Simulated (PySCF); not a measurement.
## Correlation energy of Ra⁶²⁺ (radium, charge +62)

Starting occupation: [Ar] 3d8, 3d3/2 with m_j = -3/2, -1/2, +1/2, +3/2, 3d5/2 with m_j = -1/2, +1/2, +3/2, +5/2. Calculation: PySCF 2.14, in an uncontracted even-tempered set (15 s from 20 bohr⁻², ratio 2.8; 13 p from 26 bohr⁻², ratio 2.8; 8 d from 26 bohr⁻², ratio 2.8; 3 f from 91 bohr⁻², ratio 3); X2C-1e with screened-nucleus spin-orbit coupling, Gaussian nucleus. Frozen: [Ne]; 16 electrons correlated; the 72 highest virtual spinors left out.

MP2 pair energies summed by pair of shells (mhartree):

```csv
pair,energy,share (%)
3d3/2-3d5/2,-122.53,21.5
3d5/2-3p3/2,-84.53,14.8
3d3/2-3p3/2,-71.60,12.5
3d3/2-3d3/2,-56.77,9.9
3d5/2-3d5/2,-48.73,8.5
3p3/2-3p3/2,-29.01,5.1
3p1/2-3p3/2,-28.31,5.0
3d5/2-3p1/2,-23.31,4.1
3d3/2-3p1/2,-23.15,4.1
3p3/2-3s1/2,-20.99,3.7
3d3/2-3s1/2,-20.25,3.5
3d5/2-3s1/2,-19.72,3.5
3p1/2-3s1/2,-10.57,1.9
3p1/2-3p1/2,-6.75,1.2
3s1/2-3s1/2,-4.89,0.9
```

Total MP2 correlation energy: -571.12 mhartree.

At this charge the one-electron X2C treatment keeps the bare 1/r₁₂, with no two-electron picture change or Breit term. The effect here is smaller than on the frozen 1s shell.

The PySCF run behind this took 1.9 s of wall time on one thread of Arm Neoverse V1. The host was shared with other jobs, which can slow a run. Work shared with other runs, such as the integrals, isn't counted.
